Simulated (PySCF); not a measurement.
# Identify the compound

The spectra below were simulated for a compound C5H4ClN.

¹H NMR (500 MHz, computed): δ 8.92 (s, 1H), 8.72 (d, 1H), 7.80 (d, 1H), 7.31 (m, 1H).

¹³C{¹H} NMR (computed): δ 157.9 (CH), 154.9 (CH), 144.6 (C), 142.2 (CH), 129.4 (CH).

Relativity neglected, a single conformation, no solvent model. Shieldings: GIAO B97-2/pcSseg-2; coordinates at the PBE0-D3(BJ)/def2-TZVP level; PySCF 2.14.

References, each an isolated molecule treated in the same way: ¹H and ¹³C vs TMS.

Choose the structure that fits.
A. Clc1ccncc1
B. Clc1cccnc1
C. Clc1ccccn1

Results:

B. 

Rings plus π bonds: 4 (1 ring in the answer). 5 carbon signals for 5 carbons: no two carbons are equivalent. Carbon types of the structure: 1 × C, 4 × CH, which accounts for all hydrogens. δC 157.9, 154.9: aromatic CH next to a ring nitrogen; the adjacent pyridine-type nitrogen withdraws density from it. δC 144.6: aromatic carbon bearing chlorine. δC 142.2, 129.4: aromatic CH. δH 8.92, 8.72: hydrogen on an aromatic CH next to a ring nitrogen; ring current plus the neighbouring ring nitrogen. δH 7.80, 7.31: hydrogen on an aromatic CH; the ring current deshields protons in the ring plane.

The others: Clc1ccncc1 would give 3 carbon signals, not 5; Clc1ccccn1 has carbons computed at 166.8, 157.5, 144.3, 130.8, 126.7.

Carbons that carry Cl, above all several Cl atoms, come out too deshielded, partly because spin–orbit coupling is missing. Shifts are as computed. Against solution values, carbons near 30 ppm lie about +3 ppm off and those near 130 ppm about +7 ppm; carbons on Cl a further +5 ppm. Of 1211 compounds with measured shifts, 218 miss one by over three times the rms of a fit or turn the order of signals round; such compounds aren't used in these exercises. Multiplicities follow the n + 1 count of equivalent neighbours, as no J values were calculated; m marks all less simple cases, F and P coupling included.

Time and hardware: 3 timed runs behind this (B97-2/pcSseg-2 NMR shielding; inputs of 11 atoms) needed 38 to 54 s of wall time each, on one thread of various AMD EPYC and Arm Neoverse processors. The hosts were shared with other jobs, which can slow a run.
